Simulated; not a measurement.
Problem. These are the eigenvalues of the occupied orbitals of an atom or ion with whole-number occupations (hartree). All-electron calculation, Dirac Kohn-Sham, revPBE, spin-unpolarised, spherical densities, finite nucleus; Fermi nuclear charge, rms radius of each element as measured or else 0.836 A^(1/3) + 0.57 fm. Program: a radial shooting solver on a logarithmic mesh with Libxc functionals.

orbital  eigenvalue
1s1/2     -4717.522
2s1/2     -895.9130
2p1/2     -866.2641
2p3/2     -692.1162
3s1/2     -229.5082
3p1/2     -215.7448
3p3/2     -175.1712
3d3/2     -153.2988
3d5/2     -145.2698
4s1/2     -60.17823
4p1/2     -53.84322
4p3/2     -43.03888
4d3/2     -32.94956
4d5/2     -30.99139
4f5/2     -17.70811
4f7/2     -17.17940
5s1/2     -13.86874
5p1/2     -11.32067
5p3/2      -8.63278
5d3/2      -4.88441
5d5/2      -4.48270
6s1/2      -2.26136
6p1/2      -1.50459
6p3/2      -1.06451
5f5/2      -0.49062
5f7/2      -0.43897
7s1/2      -0.31621
6f5/2      -0.01606
6f7/2      -0.01605

Which element is it, and in what charge state? The configuration may be excited. Open shells, if any, are shared by 2j + 1.

Solution. Z = 96, curium, charge 0: Cm in [Rn] 5f7 7s2 6f1. The list shows which subshells hold electrons but not how many an open one holds; the 1s level, -4717.5 hartree, gives Z - s = 97.1 by -(Z - s)^2/2, which with screening and relativity narrows Z to a few neighbours, and the depths of the outer levels then fix element, charge and occupations together.

Timing: the run behind this took 0.36 s of wall time on one thread (processor not recorded).
